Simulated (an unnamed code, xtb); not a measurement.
# C4H6N2SSe: 11 structures ranked

11 gas-phase structures of C4H6N2SSe, from a drawn sample of its isomers (lower ones may exist). Each was relaxed with GFN2-xTB; where two conformers were screened, the lower at r2SCAN-D4/def2-SVP is listed:

A. `CSCc1cn[se]n1`, a singlet
B. `CCSc1cn[se]n1`, a singlet
C. `[SeH]CCc1ncsn1`, a singlet
D. `CCSc1ncn[se]1`, a singlet
E. `C[Se]Cc1cnsn1`, a singlet
F. `SCn1cc([SeH])cn1`, a singlet
G. `CCSc1nc[se]n1`, a singlet
H. `CSc1cn[se]c1N`, a singlet
I. `NCc1[se]ncc1S`, a singlet
J. `C[Se]Cc1ncsn1`, a singlet
K. `CSc1n[se]nc1C`, a singlet

Problem. Which do you expect lowest at r2SCAN-D4/def2-SVP, and how would the others follow?

Solution. Calculated order at r2SCAN-D4/def2-SVP: C (0.0), J (1.0), D (1.3), K (3.2), H (4.1), G (4.2), B (8.7), E (8.9), A (12.1), I (12.8), F (14.5) kcal/mol. Less than 1 kcal/mol parts C and J; J and D; K and H; H and G; B and E; A and I, so the order within those pairs means little.

Energies above the lowest of each column, in kcal/mol; the last columns are at PBE0-D3(BJ)/def2-SVP geometries and were run for some of them only (a dash: not run or not comparable):

```
structure  GFN2-xTB  HF/STO-3G  r2SCAN-D4/def2-SVP  PBE0-D3(BJ)/def2-SVP  CCSD(T)/def2-SVP + ΔMP2/def2-TZVPP
        C       4.0        4.2                 0.0                   0.0                                 0.2
        J       5.1        0.8                 1.0                   1.1                                 0.0
        D       5.8        0.4                 1.3                   3.1                                 3.8
        K       0.0        0.0                 3.2                   4.8                                 3.6
        H      17.1       16.5                 4.1                   4.0                                 7.3
        G       5.4        3.4                 4.2                   5.5                                   –
        B       5.7        5.6                 8.7                     –                                   –
        E      10.3        8.8                 8.9                     –                                   –
        A       9.4       11.9                12.1                     –                                   –
        I      22.1       24.8                12.8                     –                                   –
        F      14.3       21.6                14.5                     –                                   –
```

CCSD(T)/def2-SVP + ΔMP2/def2-TZVPP puts J lowest of those it was run on, with C within 1 kcal/mol; GFN2-xTB picks K, HF/STO-3G picks K. CCSD(T)/def2-SVP + ΔMP2/def2-TZVPP orders those it was run on as J (0.0), C (0.2), K (3.6), D (3.8), H (7.3) kcal/mol. Less than 1 kcal/mol parts J and C; K and D, so the order within those pairs means little. Flexible structures stand in one conformer each, not always the lowest. Frequencies (GFN2-xTB) were run for C, D, H, J, K alone. The ΔMP2 step shifts differences by up to 3.9 kcal/mol, which makes them less sure. ΔMP2 is the change of the MP2 energy from the smaller to the larger basis.

Over these structures GFN2-xTB departs from r2SCAN-D4/def2-SVP by 4.0 kcal/mol on average once a common shift is removed. The r2SCAN-D4/def2-SVP energy: about 2.9 s on a shared host (unnamed code).

Hardware for the timed runs behind this: 4 threads of Arm Neoverse V2. The machines were shared, and the unnamed code was a development build.
